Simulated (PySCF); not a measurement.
Isomers of C6H7NO2. Level of theory: TDDFT PBE0/def2-SVPD, vertical, gas phase, core orbitals frozen in the response in PySCF. Geometries: GFN2-xTB; one conformer of each isolated species. Triplets are in the Tamm–Dancoff approximation.

Question: Rank by computed HOMO energy, lowest first.
A. `CNc1ccoc(=O)c1`
B. `NC(=O)[C@@H]1C=CC(=O)C1`
C. `COc1cccc[n+]1[O-]`
D. `COC1=NC=CC(O)=C1`
E. `CC(=O)C(C#N)C(C)=O`
F. `C=C1C[C@@]1(C=O)C(N)=O`

Answer: E (-8.10 eV), F (-7.54 eV), B (-7.27 eV), D (-6.86 eV), A (-6.44 eV), C (-6.13 eV).

```csv
SMILES,HOMO (eV),first f ≥ 0.01 (nm),S1 (eV),α (au),f (S1),T1 (eV),S1 mainly
CC(=O)C(C#N)C(C)=O,-8.10,198,4.28,78.6,0.008,3.68,H→L (82%)
C=C1C[C@@]1(C=O)C(N)=O,-7.54,239,4.45,84.3,0.002,3.88,H-2→L (42%)
NC(=O)[C@@H]1C=CC(=O)C1,-7.27,246,3.74,81.4,0.000,3.27,H→L (96%)
COc1cc(O)ccn1,-6.86,232,5.34,85.5,0.031,4.11,H→L (71%)
CNc1ccoc(=O)c1,-6.44,266,4.66,88.0,0.073,3.29,H→L (98%)
COc1cccc[n+]1[O-],-6.13,295,4.21,89.1,0.053,2.75,H→L (57%)
```

H and L stand for HOMO and LUMO.

Cost: 6 timed runs behind this (TDDFT PBE0/def2-SVPD; inputs of 16 atoms) took 24 to 89 s of wall time each (median 55 s), on one thread of various AMD EPYC, Arm Neoverse and Intel Xeon processors. The hosts were shared with other jobs.
